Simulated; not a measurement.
Question: Isoelectronic series with 64 electrons, each ion in its NIST ground configuration. Calculated with a radial shooting solver on a logarithmic mesh with Libxc functionals: scalar-relativistic Kohn-Sham, SCAN, spin-unpolarised, spherical densities, finite nucleus; meta-GGA in the generalised Kohn-Sham scheme; Fermi nuclear charge, rms radius of each element as measured or else 0.836 A^(1/3) + 0.57 fm. Total energies (hartree) and mean radii <r> (bohr):

ion             configuration  E (hartree)      5p      5s      4f      4d
U28+   [Kr] 4d10 4f14 5s2 5p2  -27632.5599  0.6709  0.6202  0.3428  0.3519
Np29+  [Kr] 4d10 4f14 5s2 5p2  -28389.9239  0.6568  0.6069  0.3358  0.3458
Pu30+  [Kr] 4d10 4f14 5s2 5p2  -29159.4082  0.6432  0.5941  0.3290  0.3399
Am31+  [Kr] 4d10 4f14 5s2 5p2  -29943.1832  0.6302  0.5818  0.3226  0.3342
Cm32+  [Kr] 4d10 4f14 5s2 5p2  -30741.4210  0.6177  0.5699  0.3164  0.3287
Bk33+  [Kr] 4d10 4f14 5s2 5p2  -31553.2070  0.6057  0.5584  0.3105  0.3234
Cf34+  [Kr] 4d10 4f14 5s2 5p2  -32379.0848  0.5941  0.5473  0.3048  0.3182
Es35+  [Kr] 4d10 4f14 5s2 5p2  -33219.6573  0.5830  0.5366  0.2993  0.3131

Estimate the row of Fm36+ ([Kr] 4d10 4f14 5s2 5p2).

Answer: E (hartree) -34074.7785; 5p 0.5722; 5s 0.5262; 4f 0.2940; 4d 0.3083.

Cost: 9 timed runs behind this needed 0.12 to 0.13 s of wall time each (median 0.12 s), on one thread (processor not recorded).
